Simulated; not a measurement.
Th7+, configuration [Hg] 6p(1/2: 1, 3/2: 2). Calculated with a radial shooting solver on a logarithmic mesh with Libxc functionals: Dirac Kohn-Sham, BLYP, spin-unpolarised, spherical densities, finite nucleus; Fermi nuclear charge, rms radius 5.7848 fm.

Unscreened Slater integrals over Kohn-Sham orbitals (hartree). Large and small components are both included.

integral,value
"F0(6p3/2,6p3/2)",0.51607
"F2(6p3/2,6p3/2)",0.28534
"F0(6p3/2,6p1/2)",0.53831
"G2(6p3/2,6p1/2)",0.28386
"F0(6p3/2,6s1/2)",0.55584
"G1(6p3/2,6s1/2)",0.34180
"F0(6p3/2,5d5/2)",0.61932
"F2(6p3/2,5d5/2)",0.22107
"G1(6p3/2,5d5/2)",0.066684
"G3(6p3/2,5d5/2)",0.065275
"F0(6p1/2,6p1/2)",0.56566
"F0(6p1/2,6s1/2)",0.58757
"G1(6p1/2,6s1/2)",0.40678
"F0(6p1/2,5d5/2)",0.66808
"G3(6p1/2,5d5/2)",0.092898
"F0(6s1/2,6s1/2)",0.61342
"F0(6s1/2,5d5/2)",0.71213
"G2(6s1/2,5d5/2)",0.13534
"F0(5d5/2,5d5/2)",0.96434
"F2(5d5/2,5d5/2)",0.51269
"F4(5d5/2,5d5/2)",0.34927

The calculation behind this took 0.24 s (wall time) on one thread (processor not recorded).
